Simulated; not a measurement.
Reactions of H₄InN, SMILES `[NH2][InH2]`.

Gas-phase electronic energies from the program, PBE0-D4/def2-TZVP geometries. CBS: MP2 limit from def2 TZ/QZ plus the TZ coupled-cluster correction, frozen cores. This one scheme is used for every species. DFT in def2-TZVPP. Open shells (•) are unrestricted, without spin–orbit coupling. Elements past krypton have def2 core potentials. For In outer-core shells are correlated without core-valence functions, which leaves a few kJ/mol of doubt a bond. One conformer a species, not always the lowest. Close contacts that the SMILES don't draw, and that count in the energies: In···O 2.48 Å in `OC[CH2][InH2]`.

```
                                                      reaction  PBE-D4 (kJ/mol)  ωB97X-V (kJ/mol)  r2SCAN-D4 (kJ/mol)
                       `[NH2][InH2]` + H–F → `[F][InH2]` + NH₃              -61               -64                 -66
 `[NH2][InH2]` + `F[SiH](F)Cl` → `[NH2][InH][Cl]` + `F[SiH2]F`              -15               -20                 -16
  `[NH2][InH2]` + `C#C[SiH2]F` → `C#[C][InH][NH2]` + `F[SiH3]`               18                10                  18
               `[NH2][InH2]` + `N=C=O` → `O=C=[N][InH2]` + NH₃              -52               -60                 -57
                `[NH2][InH2]` + `[CH3]`• → `[NH2][InH]`• + CH₄             -163              -146                -147
                `[NH2][InH2]` + `CCF` → `C[CH](F)[InH2]` + NH₃               60                68                  67
`[NH2][InH2]` + `CC(C)OB(S)Cl` → `CC(C)[O][InH][NH2]` + `SBCl`               98               103                 102
               `[NH2][InH2]` + ethanol → `OC[CH2][InH2]` + NH₃               25                26                  24
                 `[NH2][InH2]` + `[OH]`• → `[NH2][InH]`• + H₂O             -219              -187                -202
             `[NH2][InH2]` + `BB1CO1` → `[InH2][B]1CO1` + `BN`             -132              -131                -129
```

Give the CCSD(T)/CBS values in the same order. (Estimate.)

The calculation gave: -53, -24, 7, -62, -148, 68, 91, 19, -205, -131 kJ/mol.

Largest T1 diagnostic: 0.019, for `[NH2][InH]`•.

Wall times of runs on species here (2 to 16 atoms): PBE0-D4/def2-TZVPP single point (27 runs), 0.15 to 4.5 s each on 2 to 4 threads, plus one NVIDIA H100 GPU for 2 of the runs; PBE0-D4/def2-TZVP vibrational analysis (26 runs), 0.8 s to 4.4 min each on 2 to 4 threads, plus one NVIDIA H100 GPU for one of the runs. They ran on various AMD EPYC, Arm Neoverse and Intel Xeon processors (where recorded). Some hosts and some GPUs were shared, and the program was a development build.
